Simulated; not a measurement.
A set of 12 reactions (group exchange), with CCSD(T)/CBS values in kJ/mol:

```tsv
reaction	ΔE
`CC(O)[O][AlH2]` + CH₄ → `CC(C)[O][AlH2]` + H₂O	-6.0
`BN=C` + `FC#CF` → `C=NBF` + `C#CF`	-280.6
`O=C[SiH2][SiH2][SiH3]` + `[AlH3]` → `O=C[SiH2][SiH2][AlH2]` + SiH₄	-7.5
`C=C[Si@@H](N)O[Si@H](N)Cl` + `CBr` → `N[SiH](Cl)Br` + `C=C[SiH](N)OC`	76.4
`C[Si]1(Cl)CS1` + `CCC(C)C(C)C` → `Cl[SiH]1CS1` + `CCC(CC)C(C)C`	57.8
`C[Se]CC=N` + `[Cl][AlH][Cl]` → `C[Se][Al]([Cl])[Cl]` + `CC=N`	-151.8
`[Cl][Al]1[CH]=[CH]1` + `CCl` → `Cl[CH2][Al]1[CH]=[CH]1` + HCl	160.7
`C[SiH](O)P` + `[SiH3][SeH]` → `P[SiH2][SeH]` + `C[SiH2]O`	-0.7
`BC/N=C/[SeH]` + `[CH3][SbH2]` → `[BH2][SbH][CH3]` + `C/N=C/[SeH]`	-8.8
`FB(CCl)[SiH2]S` + CH₄ → `CB(F)CCl` + `[SiH3]S`	-23.9
`OBCCCl` + `[SiH3][TeH]` → `ClC[SiH2][TeH]` + `CBO`	-36.4
`CN[AsH]O` + GeH₄ → `O[AsH][GeH3]` + CH₃NH₂	-18.5
```

Isolated molecules relaxed with PBE0-D4/def2-TZVP; ΔE leaves out vibrations. CCSD(T)/CBS is the MP2 limit (def2-TZVPP, def2-QZVPP) plus CCSD(T) − MP2 in def2-TZVPP, frozen cores. This one scheme is used for every species. Double bonds are as drawn, so ΔE can hold a change between cis and trans. Functionals use def2-TZVPP. B3LYP here is the variant with VWN-RPA as its local correlation; programs differ in this. Elements past krypton have def2 core potentials. For As, Br, Ge, Sb, Se, Te outer-core shells are correlated without core-valence functions, which leaves a few kJ/mol of doubt a bond. Scalar relativity is left out up to krypton. Each species was taken in one conformer, which may not be the lowest. Close contacts that the SMILES don't draw, and that count in the energies: Al···Cl 2.78 Å in `Cl[CH2][Al]1[CH]=[CH]1`.

Problem. Give the mean, mean absolute and largest difference (level minus CCSD(T)/CBS, kJ/mol) for: PBE-D4, r2SCAN-D4, PBE0-D4, ωB97M-V, B2PLYP, PBE, B3LYP, MP2/def2-TZVPP, SCS-MP2/def2-TZVPP, CCSD/def2-TZVPP, HF/def2-QZVPP, MP2/def2-QZVPP, SCS-MP2/def2-QZVPP, MP2/CBS(def2). (An estimate is asked.)

Solution. The calculation gave: 
```tsv
level	mean	mean absolute	largest
PBE-D4	2.1	7.9	29.8
r2SCAN-D4	1.8	4.6	12.8
PBE0-D4	1.4	5.3	19.3
ωB97M-V	2.5	4.0	9.7
B2PLYP	1.6	3.2	10.6
PBE	1.4	8.3	29.9
B3LYP	1.8	6.1	14.8
MP2/def2-TZVPP	0.4	2.2	-7.3
SCS-MP2/def2-TZVPP	1.5	3.2	5.8
CCSD/def2-TZVPP	1.2	2.5	-5.7
HF/def2-QZVPP	1.6	9.3	-22.3
MP2/def2-QZVPP	-0.5	2.4	-8.3
SCS-MP2/def2-QZVPP	0.7	2.6	5.5
MP2/CBS(def2)	-1.1	2.8	-9.1
```

The largest T1 diagnostic in the set is 0.016, for `BN=C` (customary mark 0.02).

CCSD(T)/CBS is a level of theory with its own doubt, and the functionals carry their triple-zeta basis error, so these figures describe this set and don't rank the functionals.

Wall-clock times of runs on species here (2 to 26 atoms): PBE-D4/def2-TZVPP single point (47 runs), 0.25 to 19 s each on 2 to 6 threads, plus one NVIDIA H100 GPU for 4 of the runs; B97M-V/def2-TZVPP single point (33 runs), 0.55 to 24 s each on 2 to 4 threads, plus one NVIDIA H100 GPU for 2 of the runs; MP2/def2-QZVPP single point (36 runs), 4.9 to 56 s each on 2 to 6 threads, plus one NVIDIA H100 GPU for 4 of the runs; PBE0-D4/def2-TZVP vibrational analysis (31 runs), 0.8 s to 4.1 min each on 2 to 4 threads. They ran on various AMD EPYC, Arm Neoverse and Intel Xeon processors (where recorded). Some hosts and some GPUs were shared, and the program was a development build.
